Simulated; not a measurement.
Isolated molecules relaxed with PBE0-D4/def2-TZVP; ΔE leaves out vibrations. CCSD(T)/CBS adds triple-zeta CCSD(T) − MP2 to the extrapolated MP2 energy (def2 sets, frozen cores). This one scheme is used for every species. Functionals use def2-TZVPP. B3LYP here is the variant with VWN-RPA as its local correlation; programs differ in this. HSE06 is defined as in plane-wave codes. def2 core potentials past Kr. For In outer-core shells are correlated without core-valence functions, which leaves a few kJ/mol of doubt a bond. One conformer a species, not always the lowest.

Consider the ligand exchange at the In–S bond: `C[O][In]([F])[SH]` + H–F → `C[O][In]([F])[F]` + H₂S.

`C[O][In]([F])[SH]`:

Cartesian coordinates in Å:
```
C -0.852 1.464 0.342
O -0.081 0.350 0.740
In 0.539 -0.991 -0.550
F 0.021 -0.536 -2.372
S 1.774 -2.936 -0.113
H -0.935 1.576 -0.745
H -1.866 1.381 0.750
H -0.397 2.376 0.742
H 1.798 -2.684 1.208
```

H–F:

Z-matrix (Å, degrees):
```
F
H 1 0.920
```

`C[O][In]([F])[F]`:

```xyz
8

C    -0.512    0.682   -1.065
O    -0.474   -0.604   -0.477
In    0.513   -0.945    1.174
F     1.486    0.461    2.083
F     0.599   -2.672    2.017
H    -1.124    0.605   -1.967
H     0.480    1.041   -1.357
H    -0.968    1.432   -0.409
```

H₂S:

Cartesian coordinates in Å:
```
S 0.315 0.521 -0.115
H -0.217 -0.018 0.992
H -0.098 -0.503 -0.877
```

(1) Is it downhill or uphill in electronic energy at CCSD(T)/CBS, and by how much? (Estimate.)

(2) What do these levels give: B3LYP-D4, r2SCANh-D4, CAM-B3LYP-D4, BLYP, r2SCAN, HSE06, BHLYP, CAM-B3LYP, RPA@PBE/def2-TZVPP, MP2/def2-SVP, SCS-MP2/def2-QZVPP, HF/CBS(def2)? (Best estimate.)

Largest T1 diagnostic among the species: 0.017.

Answers

(1) The program gave: Uphill: ΔE = +12.7 kcal/mol.

(2) Computed: B3LYP-D4 10.9, r2SCANh-D4 11.9, CAM-B3LYP-D4 9.9, BLYP 7.8, r2SCAN 10.9, HSE06 12.8, BHLYP 10.7, CAM-B3LYP 9.2, RPA@PBE/def2-TZVPP 10.9, MP2/def2-SVP 8.3, SCS-MP2/def2-QZVPP 11.7, HF/CBS(def2) 8.7 kcal/mol.

The D4 term adds +1.2 kcal/mol with B3LYP and +0.7 kcal/mol with PBE0; it sums over pairs of atoms, weighted by their polarisabilities, and B3LYP, whose exchange is more repulsive, gets the larger term. Leaving LDA and LC-ωPBE aside and taking each functional with its dispersion term where it has one, the values, not all of them listed here, spread over 4.4 kcal/mol, from BLYP-D4 to PBE-QIDH. LDA lies +3.4 kcal/mol from PBE without D4.

Wall times of runs on species here (2 to 9 atoms): BLYP-D4/def2-TZVPP single point (4 runs), 0.15 to 3 s each on 2 to 4 threads; CAM-B3LYP-D4/def2-TZVPP single point (4 runs), 0.2 to 4.6 s each on 2 to 4 threads; r2SCANh-D4/def2-TZVPP single point (4 runs), 0.4 to 7 s each on 2 to 4 threads; CCSD(T)/def2-QZVPP single point (2 runs), 0.75 to 8 s each on 2 threads; PBE0-D4/def2-TZVP relaxation (4 runs), 0.6 s to 1.8 min each on 2 to 4 threads; CCSD(T)/def2-TZVPP single point (4 runs), 0.25 s to 4.8 min each on 2 to 4 threads. The processor was Intel Xeon at 2.8 GHz (where recorded). Some hosts were shared, and the program was a development build.
